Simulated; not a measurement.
Results of a calculation; reference values are marked as such.
Species: Pm41+. Configuration: [Ar] 3d2.

Level of theory: scalar-relativistic Kohn-Sham, r2SCAN, spin-polarised, spherical densities, finite nucleus; open shells are filled with parallel spins first (spin-orbit coupling, left out, can overturn this in heavy ions); meta-GGA in the generalised Kohn-Sham scheme; Fermi nuclear charge, rms radius 4.962 fm (a radial shooting solver on a logarithmic mesh with Libxc functionals).

Energy parts (hartree):
part                       energy
total                  -8642.7486
kinetic                 9300.6330
electron-nucleus      -19133.5954
Hartree                 1338.7410
exchange-correlation    -148.5272

Orbitals (lengths in bohr, moments of r in powers of bohr):
| orbital | occ. | eigenvalue (hartree) | <r^4> |
|---|---|---|---|
| 1s up | 1 | -1742.737 | 1.419e-06 |
| 1s down | 1 | -1742.736 | 1.419e-06 |
| 2s up | 1 | -353.7643 | 0.0002201 |
| 2s down | 1 | -353.3103 | 0.0002193 |
| 2p up | 3 | -325.3018 | 0.0001613 |
| 2p down | 3 | -324.9574 | 0.0001605 |
| 3s up | 1 | -131.1997 | 0.006656 |
| 3s down | 1 | -130.7421 | 0.006705 |
| 3p up | 3 | -122.2803 | 0.006492 |
| 3p down | 3 | -121.7915 | 0.006548 |
| 3d up | 2 | -111.8962 | 0.004463 |
| 3d down | 0 | -111.2527 | 0.004520 |

The highest occupied level is 3d up at -3044.8 eV. Summed over all electrons, <r^2> = 0.7096 bohr^2, which gives a Langevin (diamagnetic) susceptibility term of -0.562 x 10^-6 cm^3/mol.

The calculation behind this took 0.11 s on one thread (processor not recorded).
